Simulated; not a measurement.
Reactions of `BC(O)CO`.

Gas-phase electronic energies from the program, PBE0-D4/def2-TZVP geometries. CBS: MP2 limit from def2 TZ/QZ plus the TZ coupled-cluster correction, frozen cores. This one scheme is used for every species, atoms too. For atomizations the MP2-based limit and the directly extrapolated one differ by several kJ/mol either way, and by 10 to 25 for some Ge, Se and Sn compounds, so smaller differences from it don't rank the levels. Functionals use def2-TZVPP. B3LYP here is the variant with VWN-RPA as its local correlation; programs differ in this. Open shells (•) are unrestricted, without spin–orbit coupling. Spin–orbit coupling would lower the free atoms: a little for B, C, O. Bonds to Ga are less sure, by a few kJ/mol each and by 10 to 20 or more in all where they break to atoms, as the def2 sets lack core-valence functions. Scalar relativity is left out up to krypton. Each species was taken in one conformer, which may not be the lowest. Close contacts that the SMILES don't draw, and that count in the energies: O···B 1.68 Å in `BC(O)CO`; O···B 1.75 Å in `BC(F)CO`; O···B 1.70 Å in `BC(O)CF`; O···Ga 2.13 Å in `B[CH]([GaH2])CO`.

```json
{"reaction": "`BC(O)CO` + H–F → `BC(F)CO` + H₂O", "B3LYP-D4 (eV)": "0.00"}
{"reaction": "`BC(O)CO` + `N=C=N` → `BN=C=N` + `OCCO`", "B3LYP-D4 (eV)": "-1.27"}
{"reaction": "`BC(O)CO` + H–F → `BC(O)CF` + H₂O", "B3LYP-D4 (eV)": "0.10"}
{"reaction": "`BC(O)CO` → `BOCCO`", "B3LYP-D4 (eV)": "-1.47"}
{"reaction": "`BC(O)CO` → `BCOCO`", "B3LYP-D4 (eV)": "0.11"}
{"reaction": "`BC(O)CO` + `[GaH3]` → `B[CH]([GaH2])CO` + H₂O", "B3LYP-D4 (eV)": "-1.49"}
{"reaction": "`BC(O)CO` + `B[SiH2]O` → `BO[SiH2]B` + `OCCO`", "B3LYP-D4 (eV)": "-1.48"}
{"reaction": "`BC(O)CO` + `N=CF` → `OC/N=C\\F` + `BCO`", "B3LYP-D4 (eV)": "0.24"}
{"reaction": "`BC(O)CO` → `[CH2]` (triplet) + `BC(O)O`", "B3LYP-D4 (eV)": "4.29"}
{"reaction": "`BC(O)CO` → B• + 2 C• + 7 H• + 2 O•", "B3LYP-D4 (eV)": "46.79"}
```

Q: Give the CCSD(T)/CBS values in the same order. (Best estimate.)

A: Computed: 0.06, -1.12, 0.15, -1.40, 0.23, -1.67, -1.40, 0.29, 4.42, 46.81 eV.

Largest T1 diagnostic: 0.017, for `N=C=N`.

Wall times of runs on species here (2 to 13 atoms): PBE0-D4/def2-TZVPP single point (19 runs), 0.15 to 3.4 s each on 2 to 4 threads, plus one NVIDIA H100 GPU for one of the runs; B3LYP-D4/def2-TZVPP single point (19 runs), 0.25 to 5 s each on 2 to 4 threads, plus one NVIDIA H100 GPU for one of the runs; CCSD(T)/def2-TZVPP single point (19 runs), 0.25 s to 2.9 min each on 2 to 4 threads, plus one NVIDIA H100 GPU for 2 of the runs; PBE0-D4/def2-TZVP vibrational analysis (15 runs), 0.8 s to 2.4 min each on 2 to 4 threads. They ran on various AMD EPYC, Arm Neoverse and Intel Xeon processors (where recorded). Some hosts and some GPUs were shared with other jobs. The program was a development build.
